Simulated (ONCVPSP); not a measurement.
# Logarithmic derivatives: neodymium (Nd), ONCV

```json
{"Element": "neodymium (Nd)", "Generator": "ONCVPSP 4.0.1", "Type": "optimised norm-conserving Vanderbilt (ONCV)", "Functional": "PBE", "Relativity": "fully relativistic", "Frozen core": "[Kr] 4d10", "Valence charge": "14", "Reference configuration": "4f4 5s2 5p6 6s1.75 6p0.25", "Partial waves": "5s+6s: rc 1.90 bohr, ncon 4, nbas 8, qcut 5.6 1/bohr, 2 projectors; 5p+6p: rc 2.80 bohr, ncon 4, nbas 7, qcut 6.2 1/bohr, 2 projectors; d scattering state at 0.2 Ha: rc 2.55 bohr, ncon 4, nbas 9, qcut 3.6 1/bohr, 2 projectors, debl 2.2 Ha; 4f: rc 0.85 bohr, ncon 3, nbas 7, qcut 11.2 1/bohr, 1 projector", "Local potential": "polynomial inside 0.65 bohr (lpopt 3, dvloc0 1 Ha)", "Core correction": "Teter function, fcfact 5.75, rcfact 1.05"}
```

Open shells are filled in proportion to 2j + 1.

In the d channel the program set the typed energies aside and used 0.050, 2.250 Ha (j = l + 1/2; the other j can differ).

The phase is arctan(r·R′/R) of the radial function R(r), unwrapped; energies in Ha, scanned from -3 to 5 Ha. A pole is an energy at which the radial function vanishes at the test radius. The pseudo phase is shifted by a multiple of π to meet the all-electron one at the reference energy, and phase errors are pseudo minus all-electron; the curves can meet again beyond the range given. Levels narrower than the energy grid can be missing from the lists of poles.

For each channel, where are the poles, and over which energies does the pseudopotential scatter like the atom?

| channel | radius (bohr) | reference energy (Ha) | poles, all-electron | poles, pseudo | unbroken range about the reference energy with phases within 0.05 rad | phase error 1 Ha above the reference energy (rad) |
| --- | --- | --- | --- | --- | --- | --- |
| s | 1.93 | -0.14 | -0.65 | -0.65 | below 2.4 | -0.000 |
| p3/2 | 2.85 | -0.05 | -0.64, 2.41 | -0.64, 2.37 | below 3.5 | -0.002 |
| p1/2 | 2.85 | -0.06 | -0.78, 2.22 | -0.78, 2.20 | below 3.3 | -0.001 |
| d5/2 | 2.59 | 0.05 | 0.69, 4.61 | 0.69, 4.63 | below 2.6 | -0.000 |
| d3/2 | 2.59 | 0.05 | 0.66, 4.55 | 0.66, 4.58 | below 3.2 | -0.000 |
| f7/2 | 0.86 | -0.07 | 4.53 | none | the whole range | +0.002 |
| f5/2 | 0.86 | -0.08 | 4.47 | none | the whole range | +0.003 |

Note: ghosts flagged at negative energy: s at -626.9 eV, p3/2 at -231.2 eV, p1/2 at -204.8 eV; GHOST(+) flagged for d5/2 at 70.7 eV, d3/2 at 88.4 eV. A true bound ghost makes a file unfit for plane-wave use.

Phases in the p3/2 channel:

| E (Ha) | all-electron | pseudo |
| --- | --- | --- |
| -2.98 | 1.385 | 1.385 |
| -2.76 | 1.375 | 1.375 |
| -2.54 | 1.362 | 1.362 |
| -2.32 | 1.345 | 1.345 |
| -2.10 | 1.325 | 1.325 |
| -1.88 | 1.297 | 1.297 |
| -1.66 | 1.257 | 1.256 |
| -1.44 | 1.188 | 1.187 |
| -1.22 | 1.030 | 1.030 |
| -1.00 | 0.260 | 0.259 |
| -0.78 | -1.343 | -1.343 |
| -0.56 | -1.638 | -1.638 |
| -0.34 | -1.768 | -1.768 |
| -0.12 | -1.885 | -1.885 |
| 0.10 | -2.047 | -2.047 |
| 0.32 | -2.362 | -2.363 |
| 0.54 | -3.085 | -3.086 |
| 0.76 | -3.899 | -3.901 |
| 0.98 | -4.268 | -4.270 |
| 1.20 | -4.436 | -4.437 |
| 1.42 | -4.529 | -4.531 |
| 1.64 | -4.590 | -4.592 |
| 1.86 | -4.634 | -4.637 |
| 2.08 | -4.669 | -4.672 |
| 2.30 | -4.699 | -4.703 |
| 2.52 | -4.726 | -4.731 |
| 2.74 | -4.752 | -4.760 |
| 2.96 | -4.780 | -4.793 |
| 3.18 | -4.812 | -4.833 |
| 3.40 | -4.851 | -4.891 |
| 3.62 | -4.907 | -4.993 |
| 3.84 | -4.998 | -5.245 |
| 4.06 | -5.186 | -6.263 |
| 4.28 | -5.735 | -7.322 |
| 4.50 | -6.892 | -7.584 |
| 4.72 | -7.396 | -7.687 |
| 4.94 | -7.572 | -7.744 |

The ONCVPSP run behind this took 8.6 s of wall time on one thread (processor not recorded).
